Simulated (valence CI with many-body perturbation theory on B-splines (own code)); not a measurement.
**Level structure of At XV**

Level of theory: valence CI with perturbative core correlation (CI+MBPT): three valence electrons over a frozen Dirac-Fock core [Xe] 4f14, a basis of 7 s, 7 p, 8 d, 6 f, 4 g, 1 h functions for each j, with the one-electron correlation potential Σ1, the two-electron term Σ2, the three-electron term Σ3, Breit, model QED; selected CI, second order for the rest (own B-spline code, finite nucleus).

No measured spectrum was set against this ion. As an estimate, terms of the open shell hold to 2 to 4 % of their energy, and close levels can change places. The list stops below the first excitations out of the core. Only levels of the ground parity were solved; by the run's estimate the other parity begins above the list, which can be wrong where configurations are misplaced.

Levels 1 to 19 of 19, with energies above the lowest level, (5d3/2^3) J=3/2. "Leading %" is the weight of the configuration and term that name the level; weights of strongly mixed levels are sums over their largest components and can fall short. In the jj column 3d3/2^4 stands for four electrons in 3d with j = 3/2. Lifetimes count E1, E2, E3, M1 and M2 decay at the calculated energies, and are blank where another channel may lead or the interval is too uncertain; long ones can be off by a factor of two.

```tsv
No.	Configuration	Term	J	E (eV)	Leading %	Second component	Lifetime	g	Leading jj
1	5d3	4F	3/2	0.000	60	30 % 5d3 2D		0.627	5d3/2^3 (92 %)
2	5d3	4F	5/2	3.930	88	11 % 5d3 2D	1.08 ms	1.048	5d3/2^2 5d5/2 (96 %)
3	5d3	4P	3/2	5.167	42	31 % 5d3 2P	1.20 ms	1.261	5d3/2^2 5d5/2 (94 %)
4	5d3	4F	7/2	5.512	51	39 % 5d3 2G	23.3 ms	1.092	5d3/2^2 5d5/2 (87 %)
5	5d3	2G	9/2	5.855	43	37 % 5d3 2H	4.98 s	1.079	5d3/2^2 5d5/2 (96 %)
6	5d3	4P	1/2	5.956	63	37 % 5d3 2P	3.26 ms	1.932	5d3/2^2 5d5/2 (99 %)
7	5d3	4P	5/2	9.009	65	22 % 5d3 2D	2.75 ms	1.418	5d3/2^2 5d5/2 (72 %)
8	5d3	2G	7/2	9.650	49	48 % 5d3 4F	466 μs	1.063	5d3/2 5d5/2^2 (92 %)
9	5d3	4F	9/2	10.237	54	45 % 5d3 2H	827 μs	1.139	5d3/2 5d5/2^2 (91 %)
10	5d3	4P	3/2	11.082	41	41 % 5d3 2D	326 μs	1.153	5d3/2 5d5/2^2 (98 %)
11	5d3	2P	1/2	11.511	63	37 % 5d3 4P	553 μs	1.403	5d3/2 5d5/2^2 (99 %)
12	5d3	2H	11/2	11.974	100		1.77 ms	1.090	5d3/2 5d5/2^2 (100 %)
13	5d3	2D	5/2	12.309	59	22 % 5d3 2F	789 μs	1.158	5d3/2 5d5/2^2 (72 %)
14	5d3	2F	5/2	13.049	44	39 % 5d3 2D	990 μs	1.099	5d3/2 5d5/2^2 (94 %)
15	5d3	2F	7/2	13.520	86	12 % 5d3 2G	1.23 ms	1.111	5d3/2 5d5/2^2 (95 %)
16	5d3	2G	9/2	15.762	56	26 % 5d3 4F	345 μs	1.133	5d5/2^3 (94 %)
17	5d3	2D	3/2	15.861	45	43 % 5d3 2P	393 μs	1.089	5d3/2 5d5/2^2 (58 %)
18	5d3	2D	3/2	18.688	79	14 % 5d3 2P	331 μs	0.931	5d5/2^3 (58 %)
19	5d3	2D	5/2	20.134	68	21 % 5d3 2F	203 μs	1.159	5d5/2^3 (88 %)
```

The ionisation energy to 5d2 3F_2 of the next ion comes out as 287.78 eV (NIST: 287 ± 3 eV (theoretical)). All 19 levels together are meant to be complete up to 58.938 eV.

The calculation behind this took 98 s of wall time on one thread of Arm Neoverse N1. The host was shared with other jobs.
